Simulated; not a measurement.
Geometry optimisation, DFT PBE-D3(BJ), scalar-relativistic, plane waves, PAW.

input.yaml

```yaml
accuracy: low
crystal:
  lattice:
    - [6.398014, 0.0, 0.0]
    - [0.0, 6.398014, 0.0]
    - [0.0, 0.0, 6.398014]
  atoms:
    - { symbol: O, position: [0.2244032, 0.8639762, 0.4946801] }
    - { symbol: H, position: [0.1764504, 1.005801, 0.4722356] }
    - { symbol: H, position: [0.2178036, 0.8008992, 0.3572201] }
    - { symbol: O, position: [0.6864649, 0.054217, 0.7110439] }
    - { symbol: H, position: [0.5673008, 0.0254437, 0.6222209] }
    - { symbol: H, position: [0.7103282, 0.2026601, 0.6933609] }
    - { symbol: O, position: [0.4866315, 0.6972669, 0.8757633] }
    - { symbol: H, position: [0.396518, 0.7736033, 0.7810542] }
    - { symbol: H, position: [0.6081764, 0.7863136, 0.8904278] }
    - { symbol: O, position: [0.8132962, 0.510888, 0.163788] }
    - { symbol: H, position: [0.8584054, 0.5061487, 0.0193574] }
    - { symbol: H, position: [0.8775001, 0.3888384, 0.2262319] }
    - { symbol: O, position: [0.5638348, 0.0496408, 0.3024567] }
    - { symbol: H, position: [0.6339462, -0.0407954, 0.2033446] }
    - { symbol: H, position: [0.4640331, 0.1260453, 0.2180797] }
    - { symbol: O, position: [0.469116, 0.5004524, 0.470469] }
    - { symbol: H, position: [0.5471591, 0.4007399, 0.387498] }
    - { symbol: H, position: [0.5744548, 0.5668773, 0.5565444] }
    - { symbol: O, position: [0.1177271, 0.1240799, 0.1770728] }
    - { symbol: H, position: [0.0962338, 0.263867, 0.1230811] }
    - { symbol: H, position: [0.0886555, 0.0342443, 0.0587432] }
    - { symbol: O, position: [0.031716, 0.3959778, 0.7380691] }
    - { symbol: H, position: [0.0364757, 0.5405101, 0.693289] }
    - { symbol: H, position: [0.080617, 0.3186415, 0.6174653] }
    - { symbol: Cl, position: [0.3306265, 0.1403891, 0.8495679] }
    - { symbol: H, position: [0.2440993, 0.1205195, 0.6702869] }
basis:
  ecutwfc: 420.0
kpoints:
  mp_grid: { grid: [1, 1, 1] }
hamiltonian:
  xc: pbe
  dispersion: d3bj
scf:
  occupations: { method: fermi_dirac, width: 0.02 }
  lower_state_search: "off"
relax:
  f_tol: 0.3
  max_steps: 15
  adjacent_minimum: "off"
```

Launched with:

```bash
$ dft run input.yaml --threads 1 --pin off --max-ram 3072MiB --backend cpu --events-out ev --progress --plain --runs-dir out
```

**Question.** Where does it end, and by what steps?

**Answer.** It did not converge within its limit. Limits of this set-up: coarse k mesh, low accuracy level. After 14 steps the energy has fallen by 5.336 eV; H20 moved furthest, 1.46 Å. Parted: Cl25–H26. Joined: O1–H26.

| step | energy less start (eV) | largest force component (eV/Å) | accepted |
| --- | --- | --- | --- |
| 0 | 0.0000 | 1.925 | yes |
| 1 | -1.2513 | 0.789 | yes |
| 2 | -2.1092 | 0.995 | yes |
| 3 | -2.7702 | 1.088 | yes |
| 4 | -3.3344 | 0.933 | yes |
| 5 | -3.7760 | 0.690 | yes |
| 6 | -4.0443 | 0.702 | yes |
| 7 | -4.3171 | 0.649 | yes |
| 8 | -4.5162 | 0.659 | yes |
| 9 | -4.6728 | 0.825 | yes |
| 10 | -4.8359 | 0.756 | yes |
| 11 | -4.9872 | 1.044 | yes |
| 12 | -5.1560 | 0.924 | yes |
| 13 | -5.2795 | 1.061 | yes |
| 14 | -5.3362 | 0.466 | yes |

```xyz
26
Lattice="6.3980 0.0000 0.0000 0.0000 6.3980 0.0000 0.0000 0.0000 6.3980" Properties=species:S:1:pos:R:3
O 1.215 5.543 3.248
H 1.010 6.233 2.515
H 1.909 4.796 2.982
O 4.956 0.051 3.954
H 4.563 0.041 3.045
H 5.099 0.997 4.173
O 3.717 4.769 5.591
H 2.853 5.205 5.724
H 4.201 5.419 4.989
O 4.685 3.092 1.302
H 4.580 3.328 0.358
H 5.314 2.344 1.349
O 3.724 -0.132 1.551
H 3.981 -0.760 0.835
H 3.477 0.660 1.037
O 2.543 3.428 2.832
H 3.365 3.326 2.248
H 2.834 3.136 3.723
O 0.623 1.191 1.711
H 1.157 1.900 2.131
H 0.993 1.130 0.792
O -0.537 2.687 4.663
H -0.403 3.512 4.169
H 0.364 2.330 4.842
Cl 2.003 1.056 5.377
H 1.525 -0.296 4.025
```

Run time: 14 s on 1 thread of AMD EPYC 9R14 (Zen 4), with other jobs on the host, peak memory 0.41 GiB.
